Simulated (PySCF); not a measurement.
PySCF input (MN15/def2-TZVPD):

```python
from pyscf import gto, scf, dft

mol = gto.M(
    atom='''
    Ge    0.20561840    0.18195587   -0.21402856
    C    -0.93860242   -0.82525658    0.96663904
    H     1.61218003    0.35669680    0.39971119
    H     0.35780422   -0.55646748   -1.55579574
    H    -0.38811164    1.58131263   -0.45497256
    H    -1.53709267   -0.34655004    1.73158840
    H    -0.99295420   -1.90604011    0.92854846
    ''',
    basis='def2-tzvpd',
    charge=0,
    spin=1,
    verbose=4,
)

mf = dft.UKS(mol, xc='mn15').density_fit(auxbasis='def2-universal-jkfit')
mf.grids.level = 4
mf.conv_tol = 1e-9
mf.max_cycle = 100
mf.max_memory = 1500
mf.kernel()
if not mf.converged:
    mf = mf.newton()
    mf.kernel(mf.make_rdm1())
for _ in range(2):
    mo, _, stable, _ = mf.stability(return_status=True)
    if stable:
        break
    mf.kernel(mf.make_rdm1(mo, mf.mo_occ))
mf.analyze()
```

Output:

```
PySCF version 2.14.0

[INPUT] verbose = 4
[INPUT] num. atoms = 7
[INPUT] num. electrons = 43
[INPUT] charge = 0
[INPUT] spin (= nelec alpha-beta = 2S) = 1
[INPUT] symmetry False subgroup None
[INPUT] Mole.unit = angstrom
[INPUT] Symbol           X                Y                Z      unit          X                Y                Z       unit  Magmom
[INPUT]  1 Ge     0.205618400000   0.181955870000  -0.214028560000 AA    0.388562462171   0.343846761057  -0.404455361235 Bohr   0.0
[INPUT]  2 C     -0.938602420000  -0.825256580000   0.966639040000 AA   -1.773701513654  -1.559508918695   1.826683046912 Bohr   0.0
[INPUT]  3 H      1.612180030000   0.356696800000   0.399711190000 AA    3.046578720193   0.674059261509   0.755344678024 Bohr   0.0
[INPUT]  4 H      0.357804220000  -0.556467480000  -1.555795740000 AA    0.676151982014  -1.051571134427  -2.940027854365 Bohr   0.0
[INPUT]  5 H     -0.388111640000   1.581312630000  -0.454972560000 AA   -0.733424705356   2.988247788016  -0.859773532592 Bohr   0.0
[INPUT]  6 H     -1.537092670000  -0.346550040000   1.731588400000 AA   -2.904684174376  -0.654884664057   3.272227836474 Bohr   0.0
[INPUT]  7 H     -0.992954200000  -1.906040110000   0.928548460000 AA   -1.876411492237  -3.601893790336   1.754702282787 Bohr   0.0

nuclear repulsion = 109.413899323838
number of shells = 56
number of NR pGTOs = 213
number of NR cGTOs = 136
basis = def2-tzvpd
ecp = {}

******** <class 'pyscf.df.df_jk.DFUKS'> ********
method = DFUKS
initial guess = minao
damping factor = 0
level_shift factor = 0
DIIS = <class 'pyscf.scf.diis.CDIIS'>
diis_start_cycle = 1
diis_space = 8
diis_damp = 0
SCF conv_tol = 1e-09
SCF conv_tol_grad = None
SCF max_cycles = 100
direct_scf = False
number electrons alpha = 22  beta = 21
XC library pyscf.dft.libxc version 7.1.2
    S. Lehtola, C. Steigemann, M. J. T. Oliveira, and M. A. L. Marques,  SoftwareX 7, 1–5 (2018)
XC functionals = mn15
    H. S. Yu, X. He, S. L. Li, and D. G. Truhlar,  Chem. Sci. 7, 5032–5051 (2016)
    H. S. Yu, X. He, S. L. Li, and D. G. Truhlar,  Chem. Sci. 7, 5032–5051 (2016)
radial grids:
    Treutler-Ahlrichs [JCP 102, 346 (1995); DOI:10.1063/1.469408] (M4) radial grids

becke partition: Becke, JCP 88, 2547 (1988); DOI:10.1063/1.454033
pruning grids: <function nwchem_prune>
grids dens level: 4
symmetrized grids: False
atomic radii adjust function: <function treutler_atomic_radii_adjust>
small_rho_cutoff = 0
Set gradient conv threshold to 3.16228e-05
tot grids = 137336
******** <class 'pyscf.df.df.DF'> ********
auxbasis = def2-universal-jkfit
init E= -2117.498138279
  alpha nocc = 22  HOMO = -0.195446126512557  LUMO = 0.0105364034068863
  beta  nocc = 21  HOMO = -0.352790914420539  LUMO = -0.195446126512554
[...]
  beta  nocc = 21  HOMO = -0.369331439908077  LUMO = -0.0578289023431005
  HOMO = -0.267500834951  LUMO = -0.0578289023431  gap/eV = 5.70546
Extra cycle  E= -2118.30464595459  delta_E= -9.09e-13  |g|= 3.1e-06  |ddm|= 1.14e-05
converged SCF energy = -2118.30464595459  <S^2> = 0.75455983  2S+1 = 2.0045546
uhf_internal: lowest eigs of H = [0.32581403 0.41109469 0.42236677]
<class 'pyscf.df.df_jk.DFUKS'> wavefunction is stable in the internal stability analysis
**** SCF Summaries ****
Total Energy =                       -2118.304645954594889
Nuclear Repulsion Energy =             109.413899323838365
One-electron Energy =                -3165.094936005733871
Two-electron Energy =                  937.376390727300759
Two-electron Coulomb Energy =         1023.820955517369384
DFT Exchange-Correlation Energy =      -86.444564790068654
HOMO-LUMO gap [eV] =                     5.705463895764314
**** MO energy ****
                             alpha | beta                alpha | beta
MO #1   energy= -396.198058741948  | -396.198125669267  occ= 1 | 1
MO #2   energy= -48.7298475665069  | -48.7299320382419  occ= 1 | 1
MO #3   energy= -43.9927198969239  | -43.9926619076504  occ= 1 | 1
MO #4   energy= -43.9926655550485  | -43.9925718586573  occ= 1 | 1
MO #5   energy= -43.9925246267031  | -43.992398354251   occ= 1 | 1
MO #6   energy= -10.0621942437658  | -10.0559809310914  occ= 1 | 1
MO #7   energy= -5.93499606577412  | -5.93504807060304  occ= 1 | 1
MO #8   energy= -4.33203044301213  | -4.33194187871263  occ= 1 | 1
MO #9   energy= -4.3319406931088   | -4.33192546857913  occ= 1 | 1
MO #10  energy= -4.33133834932712  | -4.33143938795465  occ= 1 | 1
MO #11  energy= -1.28188513371241  | -1.28197206008158  occ= 1 | 1
MO #12  energy= -1.28179909360218  | -1.28167174425092  occ= 1 | 1
MO #13  energy= -1.28170608016855  | -1.28156357183134  occ= 1 | 1
MO #14  energy= -1.27984125185695  | -1.2797440193831   occ= 1 | 1
MO #15  energy= -1.27972188225431  | -1.27971038990095  occ= 1 | 1
MO #16  energy= -0.734423039791363 | -0.692845392604863 occ= 1 | 1
MO #17  energy= -0.579316683592019 | -0.572755372851471 occ= 1 | 1
MO #18  energy= -0.475573572376359 | -0.462591446740788 occ= 1 | 1
MO #19  energy= -0.387913626945336 | -0.375415528204189 occ= 1 | 1
MO #20  energy= -0.385072419428662 | -0.370778695775835 occ= 1 | 1
MO #21  energy= -0.372322727827663 | -0.369331439908077 occ= 1 | 1
MO #22  energy= -0.267500834951417 | -0.0578289023431005 occ= 1 | 0
MO #23  energy= 0.0385933198343724 | 0.0427106471054698 occ= 0 | 0
MO #24  energy= 0.0546967917298117 | 0.0567820665742585 occ= 0 | 0
MO #25  energy= 0.0694063614973732 | 0.0681008936799993 occ= 0 | 0
MO #26  energy= 0.07566106334279   | 0.0812500691755828 occ= 0 | 0
MO #27  energy= 0.0984176751701185 | 0.101771615814102  occ= 0 | 0
MO #28  energy= 0.120659102622751  | 0.121499438052603  occ= 0 | 0
MO #29  energy= 0.129020884341478  | 0.129598292383399  occ= 0 | 0
MO #30  energy= 0.139208662388047  | 0.144226633338014  occ= 0 | 0
MO #31  energy= 0.14817417608109   | 0.162921964493326  occ= 0 | 0
MO #32  energy= 0.163848509551626  | 0.167747520822861  occ= 0 | 0
MO #33  energy= 0.165523805479798  | 0.16920377532812   occ= 0 | 0
MO #34  energy= 0.176992742741449  | 0.183714262148822  occ= 0 | 0
MO #35  energy= 0.189152049879257  | 0.195358596505705  occ= 0 | 0
MO #36  energy= 0.208795503007668  | 0.215886982295294  occ= 0 | 0
MO #37  energy= 0.210658838156358  | 0.217050992685713  occ= 0 | 0
MO #38  energy= 0.222189259480452  | 0.234878554614468  occ= 0 | 0
MO #39  energy= 0.244552435886118  | 0.250979929232555  occ= 0 | 0
MO #40  energy= 0.252033983293748  | 0.25738135404491   occ= 0 | 0
MO #41  energy= 0.280404020221236  | 0.280835849507901  occ= 0 | 0
MO #42  energy= 0.297072291222737  | 0.297009489752059  occ= 0 | 0
MO #43  energy= 0.298685161078333  | 0.298845059578654  occ= 0 | 0
MO #44  energy= 0.312942372237294  | 0.316049454437307  occ= 0 | 0
MO #45  energy= 0.32262910535834   | 0.32707230230327   occ= 0 | 0
MO #46  energy= 0.331668648016952  | 0.330427653548996  occ= 0 | 0
MO #47  energy= 0.344310806665134  | 0.341372263252385  occ= 0 | 0
MO #48  energy= 0.348893953081525  | 0.358092912709345  occ= 0 | 0
MO #49  energy= 0.361600110995674  | 0.368301186025485  occ= 0 | 0
MO #50  energy= 0.374852217133063  | 0.374060187903627  occ= 0 | 0
MO #51  energy= 0.378008283391379  | 0.387996711801788  occ= 0 | 0
MO #52  energy= 0.404827209544599  | 0.413520117348664  occ= 0 | 0
MO #53  energy= 0.429453142499565  | 0.434732762780496  occ= 0 | 0
MO #54  energy= 0.430376698911548  | 0.440072873070713  occ= 0 | 0
MO #55  energy= 0.451347550019887  | 0.45758898626355   occ= 0 | 0
MO #56  energy= 0.463613314906484  | 0.463479793986753  occ= 0 | 0
MO #57  energy= 0.465238148956751  | 0.489005909134011  occ= 0 | 0
MO #58  energy= 0.499037008939002  | 0.510922106402065  occ= 0 | 0
MO #59  energy= 0.510994505996652  | 0.513526322445023  occ= 0 | 0
MO #60  energy= 0.515057286781768  | 0.519431247075726  occ= 0 | 0
MO #61  energy= 0.53221544148754   | 0.536219691142358  occ= 0 | 0
MO #62  energy= 0.542555611266498  | 0.548137061587373  occ= 0 | 0
MO #63  energy= 0.591543213586049  | 0.590577325525651  occ= 0 | 0
MO #64  energy= 0.591619853279504  | 0.601585485655491  occ= 0 | 0
MO #65  energy= 0.612195202219978  | 0.621105536378835  occ= 0 | 0
MO #66  energy= 0.624687491028029  | 0.630651616573438  occ= 0 | 0
MO #67  energy= 0.629991015369624  | 0.631095849934291  occ= 0 | 0
MO #68  energy= 0.651115455518585  | 0.6527699454142    occ= 0 | 0
MO #69  energy= 0.709944925208266  | 0.710070659641465  occ= 0 | 0
MO #70  energy= 0.750450735599827  | 0.729350172537897  occ= 0 | 0
MO #71  energy= 0.766371015790225  | 0.754940636083738  occ= 0 | 0
MO #72  energy= 0.780436527687833  | 0.781743972863701  occ= 0 | 0
MO #73  energy= 0.816225990692949  | 0.817800418984259  occ= 0 | 0
MO #74  energy= 0.87876727588353   | 0.905068613322279  occ= 0 | 0
MO #75  energy= 0.883617760196201  | 0.919259933624906  occ= 0 | 0
MO #76  energy= 1.01502442644761   | 1.01016759950758   occ= 0 | 0
MO #77  energy= 1.0174948823856    | 1.02482558101567   occ= 0 | 0
MO #78  energy= 1.0281775595921    | 1.0454554444582    occ= 0 | 0
MO #79  energy= 1.12755546176299   | 1.13222565687104   occ= 0 | 0
MO #80  energy= 1.14381774414782   | 1.14355302872455   occ= 0 | 0
MO #81  energy= 1.14396234977054   | 1.14952552887916   occ= 0 | 0
MO #82  energy= 1.1795596254412    | 1.18355965155433   occ= 0 | 0
MO #83  energy= 1.20240240955429   | 1.19800841004325   occ= 0 | 0
MO #84  energy= 1.21015902477865   | 1.20551655643615   occ= 0 | 0
MO #85  energy= 1.2205248059971    | 1.23760708960018   occ= 0 | 0
MO #86  energy= 1.25245918873279   | 1.2554539422802    occ= 0 | 0
MO #87  energy= 1.26035227957703   | 1.25838589115956   occ= 0 | 0
MO #88  energy= 1.33880420977931   | 1.3712011727439    occ= 0 | 0
MO #89  energy= 1.38416328731718   | 1.37393478638325   occ= 0 | 0
MO #90  energy= 1.46747778516741   | 1.45386698043045   occ= 0 | 0
MO #91  energy= 1.64186676656141   | 1.74032202066619   occ= 0 | 0
MO #92  energy= 1.75442961578926   | 1.77178784340806   occ= 0 | 0
MO #93  energy= 1.80790657067434   | 1.79174597130449   occ= 0 | 0
MO #94  energy= 1.83985960465898   | 1.83802895465408   occ= 0 | 0
MO #95  energy= 1.84112974935842   | 1.84245850659079   occ= 0 | 0
MO #96  energy= 1.86310339563007   | 1.86239767012147   occ= 0 | 0
MO #97  energy= 1.89645935176119   | 1.90265725263778   occ= 0 | 0
MO #98  energy= 1.90784510798593   | 1.93085618493127   occ= 0 | 0
MO #99  energy= 1.94068226057805   | 1.94959629251401   occ= 0 | 0
MO #100 energy= 1.9632913788926    | 1.95809660892474   occ= 0 | 0
MO #101 energy= 1.9872176711715    | 1.98225163439428   occ= 0 | 0
MO #102 energy= 2.04208966530165   | 2.01877152911416   occ= 0 | 0
MO #103 energy= 2.06780426064807   | 2.07149751653681   occ= 0 | 0
MO #104 energy= 2.24684266314576   | 2.23325210899566   occ= 0 | 0
[...]
```
